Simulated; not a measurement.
A set of 12 reactions (ligand exchange), with CCSD(T)/CBS values in kJ/mol:

```
                                                                                 reaction      ΔE
                 `[F][GeH2][NH][GeH3]` + `[SiH3]S` → `[SiH3][S][GeH3]` + `[NH2][GeH2][F]`   -42.7
                                  `CN[CH2][GeH3]` + `BC(=C)O` → `BC(=C)[O][GeH3]` + `CNC`   -37.1
                                     `CBC(C)=O` + `[NH2][AlH2]` → `CB[NH][AlH2]` + `CC=O`  -118.1
                                  `[BH2][SnH2][OH]` + `CC(O)F` → `BOC(C)F` + `[OH][SnH3]`  -145.3
                                      `NCC([SiH3])S` + `NB(N)O` → `NB(N)O[SiH3]` + `NCCS`   -98.5
                                `O/C(F)=[CH]\[GeH3]` + `NCS` → `SC[NH][GeH3]` + `C=C(O)F`   -15.1
`[SiH3]B[CH2][SnH3]` + `OB(O[SiH3])O[SiH3]` → `[SiH3]OB(O[SiH3])O[SiH3]` + `B[CH2][SnH3]`  -112.1
                         `Cl[SiH2][S][GeH3]` + `C=CNC` → `C=CN(C)[SiH2]Cl` + `[SH][GeH3]`    -8.5
                             `O[B](F)[AlH][F]` + `N[SiH3]` → `[F][AlH][NH][SiH3]` + `OBF`  -144.5
                           `C[SiH2]C(=S)S` + `[NH2][SnH3]` → `C[SiH2][NH][SnH3]` + `S=CS`   -54.4
                                    `N=C=C[SiH3]` + `OB(O)Cl` → `OB(Cl)O[SiH3]` + `C=C=N`   -66.7
                                    `OB(O)[SiH3]` + `N[SiH3]` → `OB([SiH3])N[SiH3]` + H₂O     1.0
```

Program: an electronic-structure code. Geometries: PBE0-D4/def2-TZVP. ΔE: electronic, gas phase. CCSD(T)/CBS adds triple-zeta CCSD(T) − MP2 to the extrapolated MP2 energy (def2 sets, frozen cores). This one scheme is used for every species. DFT in def2-TZVPP. B3LYP here is the variant with VWN-RPA as its local correlation; programs differ in this. Elements past krypton have def2 core potentials. For Ge, Sn outer-core shells are correlated without core-valence functions, which leaves a few kJ/mol of doubt a bond. Scalar relativity is left out up to krypton. One conformer a species, not always the lowest. Close contacts that the SMILES don't draw, and that count in the energies: H···Al 1.95 Å in `CB[NH][AlH2]`.

Q: Give the mean, mean absolute and largest difference (level minus CCSD(T)/CBS, kJ/mol) for: PBE-D4, PBE0-D4, B3LYP-D4, ωB97X-V, ωB97M-V, B2PLYP, PBE, PBE0, CCSD(T)/def2-TZVPP, HF/def2-QZVPP, MP2/def2-QZVPP, HF/CBS(def2), MP2/CBS(def2), CCSD/CBS(def2). (Estimate.)

A: The calculation gave: 
```csv
level,mean,mean absolute,largest
PBE-D4,7.9,9.5,24.1
PBE0-D4,4.6,6.4,15.8
B3LYP-D4,-1.0,3.9,-8.5
ωB97X-V,0.6,2.4,6.6
ωB97M-V,-0.2,2.2,-7.9
B2PLYP,-1.6,4.2,9.7
PBE,8.5,9.9,21.7
PBE0,5.2,6.8,13.8
CCSD(T)/def2-TZVPP,-0.9,2.1,-4.7
HF/def2-QZVPP,-9.6,14.2,-35.8
MP2/def2-QZVPP,-2.0,2.7,-9.4
HF/CBS(def2),-9.7,14.3,-36.0
MP2/CBS(def2),-1.3,2.5,-8.6
CCSD/CBS(def2),-1.0,1.9,-4.4
```

The largest T1 diagnostic in the set is 0.018, for `S=CS` (customary mark 0.02).

CCSD(T)/CBS is a level of theory with its own doubt, and the functionals carry their triple-zeta basis error, so these figures describe this set and don't rank the functionals.

Wall times of runs on species here (3 to 16 atoms): PBE-D4/def2-TZVPP single point (47 runs), 0.25 to 13 s each on 2 to 4 threads, plus one NVIDIA H100 GPU for 2 of the runs; B3LYP-D4/def2-TZVPP single point (47 runs), 0.25 to 17 s each on 2 to 4 threads, plus one NVIDIA H100 GPU for 2 of the runs; wB97X-V/def2-TZVPP single point (47 runs), 0.5 to 32 s each on 2 to 4 threads, plus one NVIDIA H100 GPU for 2 of the runs; MP2/def2-QZVPP single point (39 runs), 5.5 to 74 s each on 2 to 4 threads, plus one NVIDIA H100 GPU for 4 of the runs; CCSD(T)/def2-QZVPP single point (7 runs), 1.4 s to 1.9 min each on 2 to 4 threads, plus one NVIDIA H100 GPU for one of the runs; PBE0-D4/def2-TZVP vibrational analysis (38 runs), 0.8 s to 6.5 min each on 2 to 4 threads, plus one NVIDIA H100 GPU for 3 of the runs. They ran on various AMD EPYC, Arm Neoverse and Intel Xeon processors (where recorded). Some hosts and some GPUs were shared with other jobs. The program was a development build.
